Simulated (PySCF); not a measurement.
C₃H₁₁GeNO.
InChI=1S/C3H11GeNO/c1-3(2)6-4-5/h3H,4-5H2,1-2H3

Torsions of this conformer, `[CH3:1][CH:2]([CH3:3])[O:4][GeH2:5][NH2:6]`: C1–C2–O4–Ge5 -157°, C2–O4–Ge5–N6 156°, H–N6–Ge5–O4 72°, H–N6–Ge5–O4 -55°.

The closed-shell ground state was solved at several levels (PySCF, density fitting, gas phase). One conformer (not necessarily the lowest) at the PBE0-D3(BJ)/def2-SVP geometry, without solvent, vibrations or thermal averaging. Relativistic effects, spin–orbit coupling among them, are left out although an element past zinc is present.

```csv
level,basis functions,HOMO (eV),LUMO (eV),gap (eV),dipole (D)
B3LYP/pcJ-1 (pcSseg-1 on Ge),286,-7.16,0.76,7.92,0.37
PBE0/pcSseg-1,181,-7.43,1.02,8.45,0.38
```

(1) Estimate the row for CAM-B3LYP/def2-SVPD, a basis of 229 functions; the other rows only guide the guess.

(2) Over all these levels, which gives the widest orbital gap and which the narrowest?

(3) How far do the dipole and the HOMO energy spread over the levels?

## Answers

(1) HOMO -8.95 eV, LUMO 1.06 eV, gap 10.01 eV, dipole 0.47 D.

(2) CAM-B3LYP/def2-SVPD (range-separated hybrid) has the widest, 10.01 eV, and B3LYP/pcJ-1 (pcSseg-1 on Ge) (global hybrid, 20 % exact exchange) the narrowest, 7.92 eV. Functional and basis both differ between the two, so the spread mixes both effects.

(3) The dipole runs from 0.37 to 0.47 D (mean 0.41 D) and the HOMO from -8.95 to -7.16 eV.

Run times: 3 timed runs behind this (inputs of 17 atoms) needed 25 s to 5.2 min of wall time each, on one thread (processor not recorded). For example: PBE0/pcSseg-1 NMR shielding, 25 s; TDDFT CAM-B3LYP/def2-SVPD, 5.2 min. This isn't a like-for-like benchmark.
